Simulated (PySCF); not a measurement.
Structure problem from calculated spectra and properties.

Elements present: C, Cl, Ga, H and S. Monoisotopic mass: 235.8512 u.

| Item | Value |
| --- | --- |
| Polarisability | 113.1 au [CAM-B3LYP/def2-SVPD] |
| 13C NMR | chemical shifts (computed TMS as zero) by class: 22.7 (2 C) ppm [GIAO B3LYP/pcSseg-1 (pcSseg-2 on Ga)] |
| NMR, other nuclei | isotropic shieldings of nuclei other than C and H, by class: 534 (1 S), 915 (3 Cl), 1432 (1 Ga) ppm [GIAO B3LYP/pcSseg-1 (pcSseg-2 on Ga)] |
| Rotational structure | rotational constants A, B, C: 0.941, 0.798, 0.704 GHz [PBE0-D3(BJ)/def2-SVP] |
| UV, strongest line | among the 15 lowest singlet transitions: S2 at 6.80 eV (182 nm, f = 0.140) [TDDFT CAM-B3LYP/def2-SVPD] |
| Dipole | 6.17 D [CAM-B3LYP/def2-SVPD] |
| 1H NMR | chemical shifts (computed TMS as zero) by class: 2.41 (6 H) ppm [GIAO B3LYP/pcSseg-1 (pcSseg-2 on Ga)] |

The electronic properties come from PySCF, for the isolated species, density fitting. Levels stand in brackets. Isolated species at its PBE0-D3(BJ)/def2-SVP geometry, gas phase. Relativistic effects, spin–orbit coupling among them, are left out although an element past zinc is present. Each NMR value is the plain mean over a class of atoms that symmetry, rotation or inversion makes alike.

Task: Which formula fits the mass and the elements?

Result: C2H6Cl3GaS (calculated 235.8512). No other formula that holds each of these elements comes within 0.0003 u with a fitting electron parity and a possible valence count.

Task: Propose a structure and show how it fits.

Result: 2 carbons fall into 1 class: carbon bonded to S and 3 H (22.7 ppm, 2 C). All hydrogens form one class (2.41 ppm): hydrogen on carbon. The other shieldings belong to: 534 ppm, sulfur bonded to 2 C and Ga; 915 ppm, chlorine bonded to Ga; 1432 ppm, gallium bonded to 3 Cl and S. By its constants the optimised geometry is an asymmetric top. Structure: Ga(SMe2)Cl3 (`C[S](C)->[Ga]([Cl])([Cl])[Cl]`). The assignments are read from this structure; whether some other isomer fits the data as well wasn't checked.

Wall time of the runs with 13 atoms in the input: B3LYP/pcSseg-1 Ga:pcSseg-2 NMR shielding, 2.1 min; TDDFT CAM-B3LYP/def2-SVPD, 4.2 min; PBE0-D3(BJ)/def2-SVP geometry optimisation, 6.7 min. They ran on one thread of Intel Xeon at 2.5 GHz. Each time covers all that its run computed. The hosts were shared with other jobs.
